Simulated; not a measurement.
Reaction (redistribution): `CBNBN` + `O=CO[SiH2]F` → `CBO[SiH2]F` + `NBNC=O`

Isolated molecules relaxed with PBE0-D4/def2-TZVP; ΔE leaves out vibrations. CBS: MP2 limit from def2 TZ/QZ plus the TZ coupled-cluster correction, frozen cores. Each species was taken in one conformer, which may not be the lowest.

`CBNBN`:

Z-matrix (Å, degrees):
```
C
B 1 1.566
H 1 1.096 2 110.3
H 1 1.096 2 110.2 3 -115.8
H 1 1.094 2 114.4 3 122.2
N 2 1.407 1 122.7 3 -122.9
H 2 1.205 1 119.4 3 57.2
B 6 1.446 2 129.0 1 -179.9
H 6 1.010 2 116.3 1 0.0
N 8 1.394 6 122.4 2 -0.2
H 8 1.199 6 118.8 2 179.8
H 10 1.003 8 122.1 6 -179.9
H 10 1.006 8 123.4 6 -0.1
```

`O=CO[SiH2]F`:

```xyz
8

O     0.002   -0.912    1.680
C     0.734   -0.046    1.310
O     0.658    0.554    0.113
Si   -0.474    0.070   -1.022
F    -1.921    0.510   -0.545
H     1.561    0.370    1.902
H    -0.438   -1.390   -1.213
H    -0.122    0.844   -2.225
```

`CBO[SiH2]F`:

```xyz
11

C     1.585    0.585   -1.165
B     0.319   -0.138   -0.622
O    -0.263    0.264    0.543
Si   -1.542   -0.319    1.380
F    -0.991   -1.173    2.605
H     2.404   -0.136   -1.273
H     1.924    1.412   -0.539
H     1.398    0.958   -2.179
H    -0.181   -1.064   -1.213
H    -2.361   -1.214    0.534
H    -2.292    0.827    1.929
```

`NBNC=O`:

Cartesian coordinates in Å:
```
N 0.378 -0.518 -1.770
B 0.046 0.308 -0.694
N -0.050 -0.243 0.637
C -0.366 0.450 1.780
O -0.610 1.625 1.847
H 0.566 -1.504 -1.705
H 0.450 -0.158 -2.704
H -0.160 1.466 -0.864
H 0.121 -1.224 0.797
H -0.375 -0.202 2.676
```

| level | ΔE (kJ/mol) |
| --- | --- |
| HF/def2-QZVPP | -34.1 |
| HF/CBS(def2) | -34.2 |

(1) What does CCSD(T)/CBS give? (Estimate.)

Largest T1 diagnostic among the species: 0.015.

Results:

(1) The program gave: -23.3 kJ/mol. The listed levels differ from it by -10.8, -10.9 kJ/mol.

In def2-TZVPP, CCSD(T) changes the Hartree–Fock value by +11.7 kJ/mol (the triples alone add +2.1 kJ/mol) and MP2 changes it by +10.3 kJ/mol.

CCSD(T)/CBS has its own doubt, a few kJ/mol and more with outer-core shells, so smaller differences from it don't rank the levels.

Wall-clock times of runs on species here (8 to 13 atoms): PBE0-D4/def2-TZVPP single point (4 runs), 2.4 to 5.5 s each; MP2/def2-QZVPP single point (4 runs), 16 to 47 s each; PBE0-D4/def2-TZVP relaxation (4 runs), 18 to 46 s each; PBE0-D4/def2-TZVP vibrational analysis (3 runs), 87 s to 4.6 min each; CCSD(T)/def2-TZVPP single point (4 runs), 96 s to 4.7 min each. They ran on 2 to 4 threads of various Arm Neoverse processors (where recorded). Some hosts were shared, so the times are rough. The program was a development build.
